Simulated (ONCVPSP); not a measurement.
Pb (Z = 82): ONCV pseudisation with PBE, scalar-relativistic reference atom.

* Element: lead
* Generator: ONCVPSP 4.0.1
* Type: optimised norm-conserving Vanderbilt (ONCV)
* Functional: PBE
* Relativity: scalar-relativistic
* Frozen core: [Kr] 4d10 4f14 5s2
* Valence charge: 20
* Reference configuration: 5p6 5d10 6s2 6p1 (charge +1)
* Partial waves: 6s: rc 1.85 bohr, ncon 5, nbas 9, qcut 4.4 1/bohr, 2 projectors, debl 2.2 Ha; 5p+6p: rc 1.30 bohr, ncon 4, nbas 7, qcut 11.3 1/bohr, 2 projectors; 5d: rc 1.20 bohr, ncon 3, nbas 6, qcut 6.7 1/bohr, local
* Local potential: the d channel
* Core correction: polynomial model core, fcfact 0.7

All-electron outer shells of the reference configuration (PBE, scalar-relativistic, ld1.x):

| shell | level (eV) | outermost node (bohr) | outermost maximum (bohr) |
| --- | --- | --- | --- |
| 5s | -151.86 | 0.45 | 0.79 |
| 4f | -140.60 | – | 0.35 |
| 5p | -93.54 | 0.49 | 0.88 |
| 5d | -28.85 | 0.52 | 1.07 |
| 6s | -19.23 | 1.01 | 1.95 |
| 6p | -9.86 | 1.18 | 2.50 |

Does the generator finish with these settings?

No. ONCVPSP 4.0.1 stopped with "ERROR pspot: first pseudo wave function has node, program will stop": the optimised pseudo-wave of the first projector has a node, so the radial equation cannot be inverted for a potential. It happened in the s channel.

Timing: the ONCVPSP run behind this lasted 0.3 s of wall time on one thread (processor not recorded).
